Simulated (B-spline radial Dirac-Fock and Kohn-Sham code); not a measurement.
# Photoionisation of hassium ions at Cr Kα (5414.7 eV)

Method: a relativistic central-field model (Hartree-Slater potential of the initial state, Latter tail, multipole expansion of the photon field, Dirac-Fock thresholds). Computed with an atomic code on a B-spline grid. Cross sections in kb; a dash marks an empty subshell or a threshold above the photon energy.

```csv
ion,configuration,total,4f5/2,5p1/2,5f5/2,6p1/2,6d5/2
Hs,[Rn] 5f14 6d6 7s2,151.0,15.0,2.01,2.44,0.426,0.380
Hs⁴⁺,[Rn] 5f14 6d4,150.9,15.0,2.01,2.45,0.437,0.355
Hs⁷⁺,[Rn] 5f14 6d1,150.7,15.0,2.00,2.49,0.452,0.114
```
